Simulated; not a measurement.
Reactions of BH$_{9}$Si$_{3}$ (`[SiH3]B([SiH3])[SiH3]`).

Gas-phase electronic energies from the program, PBE0-D4/def2-TZVP geometries. CCSD(T)/CBS is the MP2 limit (def2-TZVPP, def2-QZVPP) plus CCSD(T) − MP2 in def2-TZVPP, frozen cores. This one scheme is used for every species. No spin–orbit coupling; open shells (•) take unrestricted orbitals. One conformer a species, not always the lowest. Close contacts that the SMILES don't draw, and that count in the energies: S···B 2.16 Å in `[SiH3]B([SiH3])C=S`.

Problem. Order these by ΔE at CCSD(T)/CBS, lowest first. (Best estimate.)
A. `[SiH3]B([SiH3])[SiH3]` + `NBF` → `FBN[SiH3]` + `[SiH3]B[SiH3]`
B. `[SiH3]B([SiH3])[SiH3]` + `[OH]`• → `[SiH2]B([SiH3])[SiH3]`• + H₂O
C. `[SiH3]B([SiH3])[SiH3]` + `O[SiH](O)S` → `O[SiH](O)S[SiH3]` + `[SiH3]B[SiH3]`
D. `[SiH3]B([SiH3])[SiH3]` + `OBS` → `OBS[SiH3]` + `[SiH3]B[SiH3]`
E. `[SiH3]B([SiH3])[SiH3]` + `CB(C)C=S` → `[SiH3]B([SiH3])C=S` + `CB(C)[SiH3]`
F. `[SiH3]B([SiH3])[SiH3]` + `CB(C)O` → `CB(C)O[SiH3]` + `[SiH3]B[SiH3]`

Solution. B (-46.4 kcal/mol), F (-19.3 kcal/mol), C (-15.2 kcal/mol), D (-12.0 kcal/mol), A (-9.9 kcal/mol), E (-3.9 kcal/mol).

Largest T1 diagnostic: 0.021, for `[SiH3]B([SiH3])C=S`.

Wall times of runs on species here (2 to 14 atoms): CCSD(T)/def2-QZVPP single point (3 runs), 1.4 s to 2.8 min each on 2 threads; PBE0-D4/def2-TZVP vibrational analysis (14 runs), 0.8 s to 9 min each on 2 to 4 threads. They ran on various AMD EPYC, Arm Neoverse and Intel Xeon processors (where recorded). Some hosts were shared with other jobs. The program was a development build.
